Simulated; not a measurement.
The gradient vanishes at this geometry of SiHCl3.

```xyz
5

Si     0.0000    -0.0726    -0.1257
Cl     1.6575    -0.3694     1.0069
Cl     0.0000     1.8257    -0.8433
Cl    -1.6575    -0.3694     1.0069
H      0.0000    -1.0145    -1.2432
```
Charge 0, spin multiplicity 1.

Question: Is this stationary point a minimum or a saddle point for frozen-core MP2/def2-TZVP, restricted? Give the evidence from the Hessian.

Answer: Minimum. Vibrational wavenumbers (cm⁻¹): 176, 176, 255, 503, 615, 615, 824, 824, 2373.
